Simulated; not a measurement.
Reactions of CH$_{8}$OSi$_{2}$ (`C[SiH2]O[SiH3]`).

Isolated molecules relaxed with PBE0-D4/def2-TZVP; ΔE leaves out vibrations. CCSD(T)/CBS adds triple-zeta CCSD(T) − MP2 to the extrapolated MP2 energy (def2 sets, frozen cores). This one scheme is used for every species. Elements past krypton have def2 core potentials. For Cd, Ge, In outer-core shells are correlated without core-valence functions, which leaves a few kJ/mol of doubt a bond. Scalar relativity is left out up to krypton. One conformer a species, not always the lowest. Close contacts that the SMILES don't draw, and that count in the energies: Cl···B 2.08 Å in `BC(C)(F)Cl`; Cl···B 2.13 Å in `BC(C)Cl`.

**Question.** Order these by ΔE at CCSD(T)/CBS, lowest first. (An estimate is asked.)
A. `C[SiH2]O[SiH3]` + `[GeH3][SiH2][GeH2][GeH3]` → `[SiH3][GeH2][GeH2][SiH2][GeH3]` + `C[SiH2]O`
B. `C[SiH2]O[SiH3]` + `OB(O)O` → `C[SiH2]OB(O)O` + `O[SiH3]`
C. `C[SiH2]O[SiH3]` + `BC(C)(F)Cl` → `C[SiH2]O[SiH2]F` + `BC(C)Cl`
D. `C[SiH2]O[SiH3]` + `C=CCB(Cl)Cl` → `C=C[SiH](C)O[SiH3]` + `CB(Cl)Cl`
E. `C[SiH2]O[SiH3]` + `[NH2][GeH]([OH])[SH]` → `C[SiH](S)O[SiH3]` + `[NH2][GeH2][OH]`
F. `C[SiH2]O[SiH3]` + `OC(F)F` → `C[SiH2]OC(F)F` + `O[SiH3]`
G. `C[SiH2]O[SiH3]` + `O[CH2][In]([F])[SiH3]` → `C[SiH](O)O[SiH3]` + `[CH3][In]([F])[SiH3]`
H. `C[SiH2]O[SiH3]` + `[OH][Cd][O][SiH3]` → `[SiH3][O][Cd][O][SiH3]` + `C[SiH2]O`

**Answer.** G (-2.49 eV), C (-2.38 eV), D (-0.47 eV), E (-0.11 eV), H (+0.02 eV), B (+0.15 eV), F (+0.27 eV), A (+0.83 eV).

Largest T1 diagnostic: 0.016, for `[OH][Cd][O][SiH3]`.

Wall-clock times of runs on species here (6 to 17 atoms): PBE0-D4/def2-TZVP relaxation (23 runs), 6 s to 6.5 min each on 2 to 4 threads, plus one NVIDIA H100 GPU for 6 of the runs; PBE0-D4/def2-TZVP vibrational analysis (16 runs), 22 s to 7.6 min each on 2 to 4 threads, plus one NVIDIA H100 GPU for 3 of the runs. They ran on various AMD EPYC and Arm Neoverse processors (where recorded). Some hosts and some GPUs were shared, and the program was a development build.
